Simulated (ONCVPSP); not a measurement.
**Scattering properties, ONCV potential for aluminium (Al)**

```
Element                 : aluminium (Al)
Generator               : ONCVPSP 4.0.1
Type                    : optimised norm-conserving Vanderbilt (ONCV)
Functional              : PBE
Relativity              : non-relativistic
Frozen core             : [Ne]
Valence charge          : 3
Reference configuration : 3s2 3p1
Partial waves           : 3s: rc 1.70 bohr, ncon 5, nbas 8, qcut 3.2 1/bohr, 1 projector; 3p: rc 1.90 bohr, ncon 4, nbas 7, qcut 4.2 1/bohr, 2 projectors, debl 3.5 Ha; d scattering state at 0.22 Ha: rc 1.70 bohr, ncon 4, nbas 8, qcut 5.6 1/bohr, local
Local potential         : the d channel
Core correction         : none
```

The phase is arctan(r·R′/R) of the radial function R(r), unwrapped; energies in Ha, scanned from -2 to 5 Ha. A pole is an energy at which the radial function vanishes at the test radius. The pseudo phase is shifted by a multiple of π to meet the all-electron one at the reference energy, and phase errors are pseudo minus all-electron; the curves can meet again beyond the range given. Levels narrower than the energy grid can be missing from the lists of poles.

```tsv
channel	radius (bohr)	reference energy (Ha)	poles, all-electron	poles, pseudo	unbroken range about the reference energy with phases within 0.05 rad	phase error 1 Ha above the reference energy (rad)
s	1.73	-0.28	2.70	1.16, 4.06	below 0.5	-0.075
p	1.93	-0.10	2.17	2.15	below 4.2	-0.005
d	1.73	0.22	2.78	2.96	below 3.5	+0.009
```

Note: no bound ghost flagged; GHOST(+) flagged for s at 34.1 eV.

Phases in the d channel:

```csv
E (Ha),all-electron,pseudo
-1.98,1.206,1.208
-1.62,1.165,1.166
-1.26,1.108,1.109
-0.90,1.026,1.028
-0.54,0.900,0.902
-0.18,0.687,0.688
0.18,0.301,0.301
0.54,-0.289,-0.288
0.90,-0.813,-0.808
1.26,-1.121,-1.112
1.62,-1.297,-1.286
1.98,-1.410,-1.395
2.34,-1.491,-1.473
2.70,-1.557,-1.533
3.06,-1.617,-1.584
3.42,-1.677,-1.631
3.78,-1.748,-1.680
4.14,-1.845,-1.734
4.50,-2.003,-1.801
4.86,-2.333,-1.895
```

The ONCVPSP run behind this took 1.7 s on one thread (processor not recorded).
